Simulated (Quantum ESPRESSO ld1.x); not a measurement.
Task: These are the eigenvalues of the occupied orbitals of an atom or ion with whole-number occupations (Ry). Calculated with ld1.x of Quantum ESPRESSO 7.5: Dirac Kohn-Sham, LDA (Slater exchange, VWN5 correlation), spin-unpolarised, spherical densities, point nucleus.

1s1/2: -11302.6
2s1/2: -2210.56
2p1/2: -2137.78
2p3/2: -1635.13
3s1/2: -579.465
3p1/2: -546.690
3p3/2: -427.475
3d3/2: -378.551
3d5/2: -356.259
4s1/2: -159.166
4p1/2: -144.001
4p3/2: -111.185
4d3/2: -88.0510
4d5/2: -82.3502
4f5/2: -51.8420
4f7/2: -50.2299
5s1/2: -39.7239
5p1/2: -33.3669
5p3/2: -24.5690
5d3/2: -15.4636
5d5/2: -14.1719
6s1/2: -8.06022
6p1/2: -6.04974
6p3/2: -4.50551
5f5/2: -3.95699
5f7/2: -3.74320
7s1/2: -2.20897

Which element is it, and in what charge state? The configuration may be excited. Open shells, if any, fill j = l - 1/2 first.

Result: Z = 103, lawrencium, charge +3: Lr3+ in [Rn] 5f12 7s2. The list shows which subshells hold electrons but not how many an open one holds; the 1s level, -5651.3 hartree, gives Z - s = 106.3 by -(Z - s)^2/2, which with screening and relativity narrows Z to a few neighbours, and the depths of the outer levels then fix element, charge and occupations together.

The calculation behind this took 0.99 s of wall time on one thread (processor not recorded).
